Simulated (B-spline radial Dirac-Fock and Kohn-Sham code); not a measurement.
**Mt 5f5/2: cross section and angular parameters**

System: neutral meitnerium, configuration [Rn] 5f14 6d7 7s2 (predicted ground configuration); threshold 61.68 eV (orbital energy of the model). The computed values come from an atomic code on a B-spline grid: Dirac-Hartree-Slater photoionisation with a Latter tail; cross sections with all multipoles, angular parameters from the dipole term and its interference with E2.

The run's input, task.json:

```json
{"items": [{
  "Z": 109,
  "q": 0,
  "cfg": [[1, 0, 2], [2, 0, 2], [2, 1, 6], [3, 0, 2], [3, 1, 6], [3, 2, 10], [4, 0, 2], [4, 1, 6], [4, 2, 10], [4, 3, 14], [5, 0, 2], [5, 1, 6], [5, 2, 10], [5, 3, 14], [6, 0, 2], [6, 1, 6], [6, 2, 7], [7, 0, 2]],
  "A": 277,
  "rrms": 6.0196,
  "do": "xps",
  "hv": [51.1, 51.7, 63.4, 96.7, 103.0, 150, 190.0, 300, 364.0, 378.0, 400, 576.0, 771.0, 800, 1000, 1060.0, 1190.0, 1650.0, 2000, 3030.0, 3200.0, 3560.0, 4000, 5060.0, 5700.0, 7920.0, 9251.7, 12100.0, 13600.0]
}]}
```

Command: `python xray2_run.py task.json out`

For linearly polarised light dσ/dΩ = σ/(4π) [1 + β P₂(cos θ) + (δ + γ cos²θ) sin θ cos φ], with θ from the polarisation vector and φ the angle between the beam and the projection of the electron momentum on the plane normal to the polarisation.

```csv
hν (eV),σ (kb),β,γ,δ
96.7,1870,1.215,0.005,0.004
103,2840,0.893,0.001,0.004
150,12200,0.330,-0.013,0.003
190,4700,0.579,-0.034,-0.007
300,?,?,?,?
364,91.3,-0.989,-0.472,0.246
378,110,-0.909,-0.304,0.205
400,139,-0.730,-0.142,0.157
576,254,0.127,0.081,0.030
771,231,0.497,0.043,0.002
800,224,0.534,0.035,0.001
1000,172,0.730,-0.007,0.000
1060,158,0.773,-0.016,0.001
1190,131,0.851,-0.029,0.005
1650,69.4,1.017,-0.017,0.024
2000,44.8,1.082,0.030,0.039
3030,15.3,1.150,0.240,0.079
3200,13.2,1.152,0.278,0.085
3560,9.70,1.153,0.359,0.098
4000,6.88,1.149,0.456,0.113
5060,3.33,1.126,0.678,0.147
5700,2.27,1.107,0.802,0.167
7920,0.747,1.037,1.175,0.235
9251.7,0.431,0.997,1.362,0.274
12100,0.161,0.919,1.696,0.354
13600,0.103,0.883,1.842,0.394
```

Q: Give the values at 300 eV.

A: σ = 83.5 kb, β = 1.464, γ = -1.140, δ = 0.162.
